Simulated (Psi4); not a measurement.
Psi4 was given this input:
```
memory 2 GB

molecule mol {
1 2
  O     1.241000   -0.787300    0.342000
  C     0.605400    0.297000   -0.049000
  O     1.087200    1.344500   -0.345400
  C    -0.930400    0.018900   -0.075100
  F    -1.374400   -0.334200    1.135200
  F    -2.156200    1.951920   -0.771160
  F    -1.222700   -0.977000   -0.917300
  H     2.205300   -0.654600    0.371500
}

set basis 3-21g
set reference uhf
set stability_analysis check
set scf_type pk

energy('scf')
print_variables()
```

Problem. Give the nuclear repulsion energy at the level HF/3-21G (Psi4).

Solution. 306.7413 Eh

Problem. What <S^2> does HF/3-21G give?

Solution. 0.771

Problem. What total energy does HF/3-21G give?

Solution. -520.843577 Ha

Problem. What is the computed number of basis functions (HF/3-21G)?

Solution. 65

The energy and <S^2> belong to an unstable SCF solution: the stability analysis gave a negative eigenvalue (-0.341), so a lower UHF state exists. With `stability_analysis check`, Psi4 reports this but doesn't follow it down.
